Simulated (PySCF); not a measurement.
A side-by-side comparison of computed properties.

First species: C2H6NP.
SMILES: `NP1CC1`

Second species: C5H7F2N.
SMILES with atom numbers: `[CH2:1]=[CH:2]/[C:3](=[N:4]\[CH3:5])[CH:6]([F:7])[F:8]` (hydrogens: H9, H10 on C1; H11 on C2; H12, H13, H14 on C5; H15 on C6)

Levels: wB97X-D/def2-SVPD for dipole moment, HOMO energy, LUMO energy, HOMO–LUMO gap, static isotropic polarisability and electronic spatial extent ⟨r²⟩ about the centre of nuclear charge; TDDFT wB97X-D/def2-SVPD for lowest singlet excitation; TDA wB97X-D/def2-SVPD for lowest triplet excitation (Tamm–Dancoff); GFN2-xTB for rotational constant A and rotational constant C. Geometries: GFN2-xTB. Each species is one conformer at its optimised geometry, gas phase, non-relativistic unless stated; the electronic structure was computed with PySCF and density fitting.

The conformers computed, where there is a choice (atom-mapped SMILES and torsion angles):
- `[NH2:1][P:2]1[CH2:3][CH2:4]1`: H–N1–P2–C3 -145°, H–N1–P2–C3 96°
- `[CH2:1]=[CH:2]/[C:3](=[N:4]\[CH3:5])[CH:6]([F:7])[F:8]`: C1–C2–C3–N4 180°, C2–C3–C6–F7 59°

```json
{"property": "dipole moment", "column X": "0.74 D", "column Y": "2.59 D"}
{"property": "HOMO energy", "column X": "-8.28 eV", "column Y": "-9.45 eV"}
{"property": "LUMO energy", "column X": "2.34 eV", "column Y": "-0.05 eV"}
{"property": "HOMO–LUMO gap", "column X": "10.62 eV", "column Y": "9.40 eV"}
{"property": "lowest singlet excitation", "column X": "5.99 eV", "column Y": "4.22 eV"}
{"property": "lowest triplet excitation (Tamm–Dancoff)", "column X": "5.08 eV", "column Y": "3.45 eV"}
{"property": "static isotropic polarisability", "column X": "56.6 au", "column Y": "72.7 au"}
{"property": "electronic spatial extent ⟨r²⟩ about the centre of nuclear charge", "column X": "341 bohr²", "column Y": "1006 bohr²"}
{"property": "rotational constant A", "column X": "11.041 GHz", "column Y": "2.883 GHz"}
{"property": "rotational constant C", "column X": "4.916 GHz", "column Y": "1.236 GHz"}
```

(1) Which column belongs to which species?

(2) How does each property change from the first species to the second?

Answers

(1) Column X is the first species and column Y the second. The first has 10 atoms and 40 electrons, the second 15 and 62.

(2) dipole moment +1.85 D; HOMO energy -1.17 eV; LUMO energy -2.39 eV; HOMO–LUMO gap -1.22 eV; lowest singlet excitation -1.77 eV; lowest triplet excitation (Tamm–Dancoff) -1.63 eV; static isotropic polarisability +16.1 au; electronic spatial extent ⟨r²⟩ about the centre of nuclear charge +665 bohr²; rotational constant A -8.158 GHz; rotational constant C -3.680 GHz.

On the first: S1 lies 4.63 eV below the HOMO–LUMO gap. The 8 singlets span 5.99 to 7.92 eV, and their oscillator strengths add up to 0.57.

On the second: The vertical singlet–triplet gap S1 − T1 is 0.77 eV (TDDFT singlet less Tamm–Dancoff triplet; S1: HOMO→LUMO, weight 0.94; T1: HOMO−1→LUMO, weight 0.94). The principal polarisabilities are 51.6, 66.7 and 99.9 au; their mean is the isotropic value.

Of two timed runs behind this (TDDFT wB97X-D/def2-SVPD; inputs of 10 to 15 atoms), the shorter took 18 s of wall time and the longer 46 s, on one thread of Arm Neoverse N1 (where recorded). Some hosts were shared with other jobs.
